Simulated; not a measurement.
Sn5⁻. Total charge -1; doublet. Geometry relaxed at PBE-D4/def2-SVPD.

Cartesian coordinates in Å:
```
Sn -0.285 1.504 -0.750
Sn -2.343 -0.238 0.243
Sn 0.082 -1.552 -1.042
Sn 0.229 -0.086 1.851
Sn 2.318 0.371 -0.303
```

In the def2 sets Sn takes a core potential; there is no spin–orbit coupling. The structure comes from a short search, and lower isomers may exist.

(1) Estimate the harmonic wavenumbers at UKS PBE-D4/def2-SVPD (unscaled). Is this a minimum?

Results:

(1) 36, 66, 84, 92, 107, 110, 128, 174, 178 cm⁻¹. Yes, no mode is imaginary beyond noise. Zero-point energy 5.8 kJ/mol. It took 2.6 min on 4 threads of Intel Xeon on a shared host.
